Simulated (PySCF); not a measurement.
# Correlation energy of Ca (calcium, neutral)

[Ar] 3d2, high-spin 3F determinant (an excited configuration). Calculation: PySCF 2.14, in x2c-QZVPPall with one added diffuse shell each of s, p, d, f type (12s8p5d4f, 89 functions); scalar relativity by spin-free X2C-1e. Frozen: [Ar]; 2 electrons correlated.

With two correlated electrons CCSD is exact within the correlated space (frozen core and kept virtual orbitals).

```
level  correlation energy (mhartree)
 CCSD                         -16.70
```

Diagnostics: T1 = 0.050, D1 = 0.0709, largest double amplitude 0.135.

T1 exceeds 0.03, a sign that the reference determinant is poor.

Cost of the coupled-cluster step: about 15 core-seconds, for 2 correlated electrons.
